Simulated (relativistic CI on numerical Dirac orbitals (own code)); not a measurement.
**Radial parameters of Bh LV**

These numbers are calculated, not measured: Dirac-Coulomb-Breit CI, orbitals from a KLI potential per configuration, model QED, unscaled Slater integrals (own radial code, finite nucleus).

Slater integrals F^k, G^k are unscaled and averaged over j, outside the closed core [Ar] 3d10 4p6 4d10; ζ comes from projecting the Hamiltonian with its Breit term on Σ l·s of the shell.

- 4s²4f⁷: F^2(4f,4f) = 432290, F^4(4f,4f) = 283620, F^6(4f,4f) = 208020, ζ(4f) = 75002 cm⁻¹; <r>(4f) = 0.2463, <r^2>(4f) = 0.06885 (bohr units).
- 4s²4f⁶5s: F^2(4f,4f) = 434620, F^4(4f,4f) = 285240, F^6(4f,4f) = 209240, ζ(4f) = 75947, G^3(4f,5s) = 59527 cm⁻¹; <r>(4f) = 0.2451, <r^2>(4f) = 0.0682, <r>(5s) = 0.43, <r^2>(5s) = 0.2069 (bohr units).
- 4s²4f⁵5s²: F^2(4f,4f) = 437080, F^4(4f,4f) = 286940, F^6(4f,4f) = 210530, ζ(4f) = 76898 cm⁻¹; <r>(4f) = 0.244, <r^2>(4f) = 0.06753 (bohr units).

Averages of the first 6 configurations, taken without configuration mixing, which lowers the lowest level and can move excited configurations by several eV; other configurations of the list can lie among them:

| Configuration | Parity | States | Average energy above the lowest level (eV) |
| --- | --- | --- | --- |
| 4s²4f⁷ | odd | 3432 | 111.6 |
| 4s²4f⁶5s | even | 6006 | 652.0 |
| 4s²4f⁵5s² | odd | 2002 | 1210.4 |
| 4s4f⁸ | even | 6006 | 1845.0 |
| 4f⁹ | odd | 2002 | 3583.1 |
| 4f⁷5s² | odd | 3432 | 4685.6 |

The run behind this took 0.99 s (wall time) on one thread (processor not recorded).
